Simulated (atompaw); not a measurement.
**lithium (Li): PAW (atompaw) pseudisation with LDA (PW92), scalar-relativistic reference atom.**

atompaw 4.2.0.5 input, output lines left out:

```
Li 3
LDA-PW scalarrelativistic loggrid 1500 logderivrange -2 5 176
2 2 0 0 0 0
2 0 0.5
2 1 0.5
0 0 0
c
v
v
2
3.00 2.55 2.40 2.05
y
0.15
n
y
0.35
n
y
0.15
y
1.3
n
custom polynom2 7 10 vanderbiltortho sinc
3 0 troulliermartins
2.50
3.00
3.00
3.00
3.00
3.00
```

All-electron outer shells of the reference configuration (LDA (PW92), scalar-relativistic, ld1.x):

| shell | level (eV) | outermost node (bohr) | outermost maximum (bohr) |
| --- | --- | --- | --- |
| 1s | -51.86 | – | 0.36 |
| 2s | -3.13 | 0.84 | 3.08 |
| 2p | -1.38 | – | 3.86 |

Q: Estimate the cutoffs (Ry, on a coarse ladder) from which the occupation-weighted sum of valence levels, in a spherical-Bessel basis at the reference potential, stays within 10 and 1 mRy of its value at 400 Ry.

A: 6 Ry and 6 Ry.

Q: What does a ghost test show?

A: No extra level below or beside the all-electron valence levels (s, p, d, f tested).

Q: Is the overlap operator S = 1 + Σ q|β⟩⟨β| positive definite (Bessel basis up to 400 Ry)?

A: Yes: its lowest eigenvalue is 0.79 (s channel).

Run time: the atompaw run behind this took 0.74 s of wall time on one thread (processor not recorded).
